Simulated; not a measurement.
CuF, charge +1, doublet, at a GFN2-xTB geometry (such geometries of metal compounds can be far from the true shape) (the multiplicity is a formal guess).

The program was given this input:
Input:
```yaml
crystal:
  periodic: [false, false, false]
  atoms:
    - {symbol: Cu, position_ang: [-0.00000000, -0.00000000, -0.40706850]}
    - {symbol: F, position_ang: [0.00000000, 0.00000000, 1.31166518]}
basis:
  gaussian:
    orbitals: 6-31G__.json
hamiltonian:
  xc: {name: B97M-V}
total_charge: 1
magnetization: {spin_polarized: true, initial_magnetization: 1}
```
The basis file holds 6-31G** in the JSON format of the Basis Set Exchange.

### Question
What does this run give for the <S^2>, total energy, number of basis functions?

### Answer

The <S^2> is 0.751 and the total energy is -1739.313024 Ha. The number of basis functions is 51.

### Question
Roughly what does it cost on one core?

### Answer
roughly 13 core-seconds.
